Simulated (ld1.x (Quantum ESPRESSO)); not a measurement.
**W (Z = 74): ultrasoft pseudisation with PBE, fully relativistic reference atom.**

tungsten (W), ultrasoft, made with ld1.x (Quantum ESPRESSO) 7.5 (PBE, fully relativistic). Core [Xe], reference 4f14 5d4 6s2 6p0. Waves: 6s (bound): rcut 1.90, rcutus 2.45 bohr; 6s channel at -0.05 Ry: rcut 1.90, rcutus 2.45 bohr; 6p (bound, empty): rcut 3.20, rcutus 4.00 bohr; 6p channel at 0.85 Ry: rcut 3.20, rcutus 4.00 bohr; 5d (bound): rcut 2.25, rcutus 2.45 bohr; 5d channel at 0.15 Ry: rcut 2.25, rcutus 2.45 bohr; 4f (bound): rcut 0.50, rcutus 0.60 bohr; 4f channel at -1.7 Ry: rcut 0.50, rcutus 0.60 bohr. Local part: all-electron potential smoothed inside 0.50 bohr (lloc = -1). Core correction: none. Augmentation charge: PSQ, inside the norm-conserving radii.

Open shells are filled in proportion to 2j + 1 (rel_dist='average').

(1) Does the generator finish with these settings?

## Answers

(1) No. ld1.x (Quantum ESPRESSO) 7.5 stopped with "compute_chi: chi too large beyond r_c": the function χ = (ε − T − V_loc)φ does not vanish beyond the cutoff radius.

Run time: the run behind this lasted 0.17 s of wall time on one thread (processor not recorded).
